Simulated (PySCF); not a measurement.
Compound: C3H9FSSi.
SMILES: `CC(C)[Si@@H](F)S`

Level of theory: TDDFT wB97X-D/def2-SVPD, vertical, gas phase, core orbitals frozen in the response in PySCF 2.14.0, density-fitted response routines. Isolated species at its GFN2-xTB geometry (one conformer only). Torsions of this conformer, `[CH3:1][CH:2]([CH3:3])[Si@@H:4]([F:5])[SH:6]`: C1–C2–Si4–F5 -173°, H–S6–Si4–C2 -149°.

| state | E (eV) | λ (nm) | f | \|μ\| (D) | main configurations (H = HOMO, L = LUMO) |
| --- | --- | --- | --- | --- | --- |
| S1 | 6.26 | 198.1 | 0.0036 | 0.39 | H→L (75%), H→L+3 (11%) |
| S2 | 6.89 | 180.0 | 0.054 | 1.43 | H→L+1 (71%) |
| S3 | 7.03 | 176.4 | 0.0088 | 0.58 | H→L+2 (45%), H→L+1 (17%), H→L+3 (12%) |
| S4 | 7.71 | 160.9 | 0.023 | 0.90 | H-1→L (76%) |
| S5 | 8.08 | 153.5 | 0.016 | 0.72 | H→L+3 (42%), H→L+2 (18%), H-1→L+2 (12%) |
| S6 | 8.12 | 152.8 | 0.014 | 0.67 | H-2→L (69%) |
| S7 | 8.25 | 150.3 | 0.026 | 0.91 | H→L+4 (66%) |
| S8 | 8.34 | 148.7 | 0.029 | 0.96 | H→L+5 (42%), H→L+3 (12%), H-1→L+2 (8%) |

Triplets (Tamm–Dancoff): T1 5.89 eV, H→L (74%), H→L+3 (11%); T2 6.54 eV, H→L+1 (33%), H→L+2 (22%), H→L+3 (15%); T3 6.79 eV, H→L+1 (51%), H→L+2 (23%).

The lowest singlet lies at 6.26 eV (198 nm, vacuum ultraviolet) and is very weak; its leading configuration is HOMO→LUMO (75%). The most intense listed level is S2 at 6.89 eV (180 nm, f = 0.054), 0.63 eV above S1. Löwdin shares by element: HOMO sulfur 71%, silicon 10%, hydrogen 6% or more, carbon 4% or more; LUMO sulfur 29%, silicon 19%, hydrogen 13% or more, carbon 10% or more (atoms not listed hold the other 29%). Weighted by f, the mean energy of these states is 7.64 eV. The oscillator strengths of these states sum to 0.174; summed over the whole spectrum of an exact calculation they would give the number of electrons, 66 (Thomas–Reiche–Kuhn). The listed states span 2.08 eV, and the widest gap between neighbours is 0.68 eV (S3 to S4). Singlets were solved by full linear response, triplets in the Tamm–Dancoff approximation.

Run time: the TDDFT wB97X-D/def2-SVPD run behind this (15 atoms in its input) took 52 s on one thread of Arm Neoverse V1, with a peak memory of 0.88 GiB. The host was shared, so the time is rough.
